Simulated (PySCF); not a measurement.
Cartesian coordinates (Å):
```xyz
19

Zn     0.0140    -0.1705    -0.1835
N     -1.3022    -1.0854     0.6345
C     -1.2784    -1.4165     2.0359
C     -2.4239    -1.6642    -0.0584
H     -2.1942    -1.0677     2.5642
H     -1.2145    -2.5139     2.2167
H     -0.4165    -0.9538     2.5452
H     -2.4325    -2.7771    -0.0075
H     -3.3968    -1.3275     0.3653
H     -2.4246    -1.3888    -1.1262
N      1.3281     0.7865    -0.9555
C      1.2567     2.2121    -1.1467
C      2.5009     0.2001    -1.5504
H      2.1340     2.7381    -0.7073
H      1.2287     2.5000    -2.2226
H      0.3557     2.6379    -0.6743
H      2.5515     0.3632    -2.6512
H      3.4404     0.6254    -1.1309
H      2.5371    -0.8892    -1.3824
```
Charge 0, spin multiplicity 1.

Give the HOMO, charge on the central atom (Mulliken), LUMO, HOMO–LUMO gap and charge on the central atom (meta-Löwdin) at the level PySCF with PBE-D3(BJ)/def2-TZVP // r2SCAN-D4/def2-SVP.


| Item | Value |
|---|---|
| HOMO | -4.50 eV |
| charge on the central atom (Mulliken) | 0.03 e |
| LUMO | -1.03 eV |
| HOMO–LUMO gap | 3.47 eV |
| charge on the central atom (meta-Löwdin) | 1.08 e |
